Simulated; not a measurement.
All-electron atom: U XXXI in [Kr] 4d10 4f14 5s2. Method: Dirac Kohn-Sham, PBE, spin-unpolarised, spherical densities, finite nucleus; Fermi nuclear charge, rms radius 5.8571 fm; computed with a radial shooting solver on a logarithmic mesh with Libxc functionals.

Unscreened Slater integrals over Kohn-Sham orbitals (hartree). Large and small components are both included.

integral           value
F0(5s1/2,5s1/2)   1.4612
F0(5s1/2,4f7/2)   1.7468
G3(5s1/2,4f7/2)  0.20709
F0(5s1/2,4f5/2)   1.7517
G3(5s1/2,4f5/2)  0.20260
F0(5s1/2,4d5/2)   1.7367
G2(5s1/2,4d5/2)  0.21364
F0(4f7/2,4f7/2)   2.6404
F2(4f7/2,4f7/2)   1.3772
F4(4f7/2,4f7/2)  0.89305
F6(4f7/2,4f7/2)  0.65151
F0(4f7/2,4f5/2)   2.6585
F2(4f7/2,4f5/2)   1.3843
F4(4f7/2,4f5/2)  0.89716
G2(4f7/2,4f5/2)   1.3713
G4(4f7/2,4f5/2)  0.88911
G6(4f7/2,4f5/2)  0.64859
F0(4f7/2,4d5/2)   2.5637
F2(4f7/2,4d5/2)   1.2780
F4(4f7/2,4d5/2)  0.82917
G1(4f7/2,4d5/2)   1.3741
G3(4f7/2,4d5/2)  0.92371
G5(4f7/2,4d5/2)  0.67126
F0(4f5/2,4f5/2)   2.6770
F2(4f5/2,4f5/2)   1.3921
F4(4f5/2,4f5/2)  0.90177
F0(4f5/2,4d5/2)   2.5797
F2(4f5/2,4d5/2)   1.2794
F4(4f5/2,4d5/2)  0.82810
G1(4f5/2,4d5/2)   1.3619
G3(4f5/2,4d5/2)  0.91610
G5(4f5/2,4d5/2)  0.66586
F0(4d5/2,4d5/2)   2.5295
F2(4d5/2,4d5/2)   1.2900
F4(4d5/2,4d5/2)  0.87239

Time and hardware: the run behind this took 0.12 s of wall time on one thread (processor not recorded).
